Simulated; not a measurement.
Consider the cleavage of the B–Zn bond: `[NH2][Zn][B](F)Cl` + `N=C=O` → `O=C=NB(F)Cl` + `[NH2][ZnH]`.

Gas-phase electronic energies from the program, PBE0-D4/def2-TZVP geometries. CBS: MP2 limit from def2 TZ/QZ plus the TZ coupled-cluster correction, frozen cores. This one scheme is used for every species. Functionals use def2-TZVPP. HSE06 is defined as in plane-wave codes. Scalar relativity is left out up to krypton. One conformer a species, not always the lowest.

`[NH2][Zn][B](F)Cl`:

```xyz
7

N    -1.868    0.684    0.057
Zn   -0.157    0.094    0.075
B     1.800   -0.511    0.023
F     2.637   -0.384    1.035
Cl    2.479   -1.266   -1.426
H    -2.531    0.419   -0.654
H    -2.360    0.964    0.890
```

`N=C=O`:

```xyz
4

N    -0.713   -0.155   -0.232
C     0.310    0.333    0.187
O     1.217    0.920    0.609
H    -0.814   -1.098   -0.564
```

`O=C=NB(F)Cl`:

```xyz
6

O     2.418   -0.366    0.903
C     1.284   -0.303    0.687
N     0.089   -0.281    0.544
B    -0.950    0.125   -0.319
F    -2.196   -0.111    0.026
Cl   -0.645    0.935   -1.841
```

`[NH2][ZnH]`:

```xyz
5

N    -0.047   -0.401   -0.731
Zn   -0.040    0.292    0.948
H     0.823   -0.666   -1.170
H    -0.658   -0.012   -1.434
H    -0.078    0.787    2.387
```

CCSD(T)/CBS gives -24.8 kcal/mol.

Task: Another level gave -25.3 kcal/mol. Which?
A. HSE06/def2-TZVPP
B. revPBE/def2-TZVPP
C. revPBE-D4/def2-TZVPP
D. r2SCANh-D4/def2-TZVPP

Result: A. HSE06 -25.3, r2SCANh-D4 -26.7, revPBE -22.4, revPBE-D4 -24.2 kcal/mol.

Largest T1 diagnostic among the species: 0.018.

Leaving LDA and LC-ωPBE aside and taking each functional with its dispersion term where it has one, the values, not all of them listed here, spread over 5.9 kcal/mol, from B97M-V to PBE-D4. LDA lies −2.4 kcal/mol from PBE without D4. From PBE to PBE0 (25 % exact exchange), in def2-TZVPP and without D4, ΔE moves by −2.2 kcal/mol.

CCSD(T)/CBS has its own doubt, a few kJ/mol, so smaller differences from it don't rank the levels.

Wall-clock times of runs on species here (4 to 7 atoms): revPBE-D4/def2-TZVPP single point (4 runs), 0.9 to 3.8 s each on 2 to 4 threads; LC-wPBE/def2-TZVPP single point (2 runs), 2 to 2.6 s each on 2 to 4 threads; PBE0-D4/def2-TZVPP single point (4 runs), 1.1 to 4.7 s each on 2 to 4 threads; B97M-V/def2-TZVPP single point (4 runs), 3.5 to 16 s each on 2 to 4 threads; PBE0-D4/def2-TZVP relaxation (4 runs), 9 to 94 s each on 2 to 4 threads; CCSD(T)/def2-TZVPP single point (2 runs), 3.2 s to 3.4 min each on 2 threads. The processor was Arm Neoverse V1 (where recorded). Some hosts were shared, so the times are rough. The program was a development build.
